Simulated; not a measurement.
Reaction: BHCl2 (SMILES ClBCl) → BHCl (SMILES [BH]Cl, doublet) + Cl (doublet) (the B-Cl bond breaks)
Each species at its own B3LYP-D3(BJ)/def2-TZVP minimum.

Property: bond dissociation energy (0 K, harmonic B3LYP-D3(BJ) zero-point energies), in kcal/mol. UHF or UKS for unpaired electrons; spin-orbit terms are left out. CBS(X,Y): correlation extrapolated as X^-3, Hartree-Fock from the larger set (Q,5: extrapolated as (X+1)exp(-9√X)). A bracket is a step between two methods taken in the basis named. The functionals are non-relativistic, so their misses hold any scalar relativity. '+ core + X2C': CCSD(T) terms for core correlation (cc-pwCVTZ, 1s frozen past Ne) and scalar relativity (cc-pVTZ-DK).

CCSD(T)/CBS(cc-pV(Q+d)Z,cc-pV(5+d)Z) + [CCSDT(Q) - CCSD(T)]/cc-pV(T+d)Z + core + X2C gives 122.0 kcal/mol.

Q: What does PBE/def2-TZVPD give here, and how do the other levels compare?

A: PBE gives 121.1 kcal/mol, 0.9 kcal/mol below it. Differences of the others: r2SCAN/def2-TZVPD -3.4; B3LYP/def2-TZVPD -6.4; wB97M-V/def2-TZVPD 1.3; CCSD(T)/CBS(cc-pV(Q+d)Z,cc-pV(5+d)Z) + core + X2C 0.1 kcal/mol. Nearer than PBE: CCSD(T)/CBS(cc-pV(Q+d)Z,cc-pV(5+d)Z) + core + X2C.
